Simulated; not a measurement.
All-electron atom: Ra3.125+ in [Xe] 4f14 5d10 6s(up 1, down 0.875) 6p5 (fractional occupations, a model configuration). Method: scalar-relativistic Kohn-Sham, PBEsol, spin-polarised, spherical densities, point nucleus; open shells are filled with parallel spins first (spin-orbit coupling, left out, can overturn this in heavy ions); computed with a radial shooting solver on a logarithmic mesh with Libxc functionals.

Unscreened Slater integrals over Kohn-Sham orbitals (cm^-1). They are taken over the spin-up orbitals.

integral    value
F0(6p,6p)   99676
F2(6p,6p)   54964
F0(6p,6s)  108020
G1(6p,6s)   68347
F0(6p,5d)  120910
F2(6p,5d)   40979
G1(6p,5d)   13241
G3(6p,5d)   12325
F0(6s,6s)  120150
F0(6s,5d)  141100
G2(6s,5d)   26121
F0(5d,5d)  198670
F2(5d,5d)  105250
F4(5d,5d)   71350

Derived for the open shells (J is the average intra-shell exchange parameter used in DFT+U). 6p: J = F2/5 = 10990 cm^-1.

Timing: the run behind this took 0.32 s of wall time on one thread (processor not recorded).
